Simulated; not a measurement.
Program: an electronic-structure code. Geometries: PBE0-D4/def2-TZVP. ΔE: electronic, gas phase. CCSD(T)/CBS adds triple-zeta CCSD(T) − MP2 to the extrapolated MP2 energy (def2 sets, frozen cores). Functionals use def2-TZVPP. B3LYP here is the variant with VWN-RPA as its local correlation; programs differ in this. For Ge outer-core shells are correlated without core-valence functions, which leaves a few kJ/mol of doubt a bond. Scalar relativity is left out up to krypton. Each species was taken in one conformer, which may not be the lowest.

Reaction (formal exchange of groups at the Si–C bond): `BC(=C)[SiH2][SiH3]` + `[OH][GeH3]` → `[OH][GeH2][SiH2][SiH3]` + `BC=C`

`BC(=C)[SiH2][SiH3]`:

Cartesian coordinates in Å:
```
B 0.226 1.533 1.331
C -0.722 0.596 0.555
C -1.894 1.102 0.132
Si -0.236 -1.168 0.163
Si 1.567 -1.195 -1.332
H -0.141 2.643 1.596
H 1.319 1.184 1.673
H -2.167 2.134 0.345
H -2.621 0.524 -0.438
H -1.392 -1.896 -0.437
H 0.166 -1.872 1.413
H 1.162 -0.585 -2.628
H 2.706 -0.412 -0.782
H 2.028 -2.587 -1.589
```

`[OH][GeH3]`:

```xyz
6

O     0.327   -0.572   -1.203
Ge    0.069    0.240    0.363
H    -0.446   -1.056   -1.501
H     1.400    0.941    0.649
H    -0.263   -0.804    1.447
H    -1.087    1.251    0.245
```

`[OH][GeH2][SiH2][SiH3]`:

Z-matrix (Å, degrees):
```
Ge
Si 1 2.391
O 1 1.791 2 109.1
H 1 1.546 2 110.9 3 -120.4
H 1 1.536 2 113.9 3 115.1
Si 2 2.337 1 108.5 3 54.9
H 2 1.488 1 109.5 3 -65.3
H 2 1.490 1 109.9 3 175.3
H 3 0.960 1 112.6 2 -61.1
H 6 1.488 2 109.5 1 64.8
H 6 1.487 2 112.2 1 -174.0
H 6 1.489 2 109.3 1 -53.5
```

`BC=C`:

Cartesian coordinates in Å:
```
B -0.841 0.833 0.500
C -0.226 -0.503 0.062
C 0.972 -0.537 -0.535
H -0.227 1.843 0.297
H -1.909 0.895 1.035
H -0.740 -1.449 0.221
H 1.526 0.380 -0.718
H 1.444 -1.460 -0.862
```

| level | ΔE (kJ/mol) | difference from CCSD(T)/CBS |
| --- | --- | --- |
| PBE0-D4 | -27.2 | -5.6 |
| B3LYP-D4 | -23.1 | -1.5 |
| ωB97M-V | -19.5 | 2.1 |
| PBE0 | -29.1 | -7.5 |
| HF/def2-TZVPP | -16.5 | 5.1 |
| CCSD(T)/def2-TZVPP | -20.2 | 1.4 |
| HF/def2-QZVPP | -15.4 | 6.2 |
| MP2/def2-QZVPP | -15.4 | 6.2 |
| SCS-MP2/def2-QZVPP | -14.7 | 6.9 |
| CCSD/CBS(def2) | -22.0 | -0.4 |
| CCSD(T)/CBS | -21.6 | 0 |

Largest T1 diagnostic among the species: 0.013.

From PBE to PBE0 (25 % exact exchange), in def2-TZVPP and without D4, ΔE moves by +3.0 kJ/mol. The D4 term adds +3.4 kJ/mol with B3LYP and +1.9 kJ/mol with PBE0; it sums over pairs of atoms, weighted by their polarisabilities, and B3LYP, whose exchange is more repulsive, gets the larger term.

CCSD(T)/CBS has its own doubt, a few kJ/mol and more with outer-core shells, so smaller differences from it don't rank the levels.

Wall times of runs on species here (6 to 14 atoms): PBE0-D4/def2-TZVPP single point (4 runs), 0.4 to 5.5 s each; B3LYP-D4/def2-TZVPP single point (4 runs), 0.55 to 9 s each; wB97M-V/def2-TZVPP single point (4 runs), 1.3 to 21 s each; PBE0-D4/def2-TZVP relaxation (4 runs), 2.2 to 57 s each; MP2/def2-QZVPP single point (3 runs), 17 to 57 s each; CCSD(T)/def2-TZVPP single point (4 runs), 2.5 s to 17 min each. They ran on 2 to 4 threads of various Arm Neoverse and Intel Xeon processors (where recorded). Some hosts were shared, so the times are rough. The program was a development build.
